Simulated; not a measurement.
The numbers below are computed, except where a source is named.
Problem. The mean radii <r> (bohr) of the occupied orbitals of an atom or ion are listed with their occupations. Code: a radial shooting solver on a logarithmic mesh with Libxc functionals. Model: scalar-relativistic Kohn-Sham, exchange-only LDA, spin-polarised, spherical densities, point nucleus.

| orbital | occ. | <r> |
|---|---|---|
| 1s up | 1 | 0.01387 |
| 1s down | 1 | 0.01387 |
| 2s up | 1 | 0.05825 |
| 2s down | 1 | 0.05825 |
| 2p up | 3 | 0.05414 |
| 2p down | 3 | 0.05414 |
| 3s up | 1 | 0.1503 |
| 3s down | 1 | 0.1503 |
| 3p up | 3 | 0.1543 |
| 3p down | 3 | 0.1543 |
| 3d up | 5 | 0.1403 |
| 3d down | 5 | 0.1403 |
| 4s up | 1 | 0.3260 |
| 4s down | 1 | 0.3260 |
| 4p up | 3 | 0.3509 |
| 4p down | 3 | 0.3509 |
| 4d up | 5 | 0.3645 |
| 4d down | 5 | 0.3645 |
| 4f up | 7 | 0.3624 |
| 4f down | 7 | 0.3623 |
| 5s up | 1 | 0.6818 |
| 5s down | 1 | 0.6812 |
| 5p up | 3 | 0.7686 |
| 5p down | 3 | 0.7676 |
| 5d up | 5 | 0.9084 |
| 5d down | 5 | 0.9065 |
| 6s up | 1 | 1.509 |
| 6s down | 1 | 1.506 |
| 6p up | 3 | 1.868 |
| 6p down | 3 | 1.854 |
| 7s up | 1 | 3.814 |
| 5f up | 2 | 1.607 |
| 6d up | 1 | 3.065 |

Name the element and its charge. Open shells, if any, are filled with parallel spins first.

Solution. Z = 91, protactinium, charge +1: Pa+ in [Rn] 5f2 7s1 6d1. The 1s radius gives Z: for a bare nucleus <r> = (2 gamma + 1)/(2Z) with gamma = sqrt(1 - (Z/c)^2), 0.01371 bohr for Z = 91, and screening makes it slightly larger (0.01387 here). The occupations add up to 90, and the charge is Z minus that.

Time and hardware: the run behind this took 0.5 s of wall time on one thread (processor not recorded).
